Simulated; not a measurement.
Series W(NH)2X2: PBE-D4/def2-TZVPD single points on relaxed structures, gas phase. Core potentials for W, no spin–orbit coupling. A negative affinity means that the extra electron isn't bound at that geometry and level; within about 0.2 eV of zero the sign isn't settled. Names give formal oxidation states. The structures are stationary points that may keep the symmetry of their start. Remarks come from the PBE and PBE0 runs and from stability tests at other levels; not every state was tested. A HOMO above zero means that the electron is unbound at that level and held by the basis, or that self-interaction error raises the level; the energy of removing that electron tells which.

```tsv
species	atoms	state	geometry	HOMO (eV)	LUMO (eV)	gap (eV)	vertical EA (eV)	point group (within 0.1 Å)	remarks
W(NH)2Br2 (WBr2N2H2)	7	singlet	PBE-D4/def2-SVP	-6.83	-3.38	3.45	0.90	C2v	restricted SCF unstable in HF, HOMO above zero (-1 doublet)
W(NH)2Cl2 (WN2Cl2H2)	7	singlet	PBE-D4/def2-SVP	-6.97	-3.28	3.69	0.66	C2v	HOMO above zero (-1 doublet)
W(NH)2F2 (WN2F2H2)	7	singlet	PBE-D4/def2-SVP	-6.95	-2.60	4.35	-0.17	C2v	HOMO above zero (-1 doublet)
W(NH)2(OH)2 (WN2O2H4)	9	singlet	PBE-D4/def2-SVP	-6.31	-1.78	4.53	-0.37	C2	HOMO above zero (-1 doublet)
W(NH)2(NH2)2 (WN4H6)	11	singlet	PBE-D4/def2-SVP	-5.47	-1.34	4.13	-0.86	C2v	HOMO above zero (-1 doublet)
W(NH)2(OMe)2 (C2H8N2O2W)	15	singlet	PBE-D4/def2-SVP	-5.80	-1.71	4.09	-0.47	–	HOMO above zero (-1 doublet)
```

The gap (eV) runs from 3.45 (W(NH)2Br2) to 4.53 (W(NH)2(OH)2). The vertical EA (eV) runs from -0.86 (W(NH)2(NH2)2) to 0.90 (W(NH)2Br2).

Run times: 24 of the runs behind this (inputs of 7 to 15 atoms) took 1.9 to 22 s of wall time each (median 6.3 s), on 2 to 4 threads of various AMD EPYC and Arm Neoverse processors. For example: PBE-D4/def2-TZVPD single point (12 runs), 2.2 to 22 s each; PBE-D4/def2-SVP relaxation (6 runs), 6.5 to 21 s each. This isn't a like-for-like benchmark. The hosts were shared with other jobs. The program was a development build.
